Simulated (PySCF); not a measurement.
**Absolute configuration from chiroptical data**

The calculation used TDDFT CAM-B3LYP/aug-cc-pVDZ circular dichroism and optical rotation, one conformer, gas phase in PySCF. Geometry: GFN2-xTB.

The calculation is non-relativistic, which matters for the atoms heavier than Zn.

Values for one enantiomer of C₆H₄BrF, R in 10⁻⁴⁰ esu² cm² (velocity form):
| λ (nm) | f | R |
| --- | --- | --- |
| 213 | 0.001 | -7.2 |
| 211 | 0.010 | +14.4 |
| 197 | 0.037 | +32.6 |
| 194 | 0.017 | -0.6 |
| 187 | 0.003 | -6.2 |
| 185 | 0.062 | -3.1 |
| 182 | 0.008 | +32.9 |
| 179 | 0.006 | +17.9 |

[α] at 589.3 nm: +75 deg dm⁻¹ (g/mL)⁻¹ (origin-invariant length gauge).

(1) Which structure gives these signs?
A. C#C[C@H]1C=C(F)[C@H]1Br
B. C#C[C@@H]1C=C(F)[C@@H]1Br

Results:

(1) B. Its CIP labels in SMILES order are S, R; the other enantiomer gives every sign reversed.

Geometry of C#C[C@@H]1C=C(F)[C@@H]1Br as run:
```xyz
12

C     2.602   -0.294    0.153
C     1.508    0.082   -0.153
C     0.175    0.513   -0.490
C    -0.642    1.058    0.672
C    -1.529    0.076    0.592
F    -2.642   -0.227    1.252
C    -0.915   -0.611   -0.583
Br   -0.310   -2.443   -0.300
H     3.566   -0.617    0.410
H     0.199    1.160   -1.372
H    -0.509    1.920    1.294
H    -1.503   -0.619   -1.500
```

The PySCF run behind this (12 atoms in its input) took 2.6 min (wall time) on one thread of Arm Neoverse V1, with a peak memory of 1.2 GiB. The host was shared, so the time is rough.
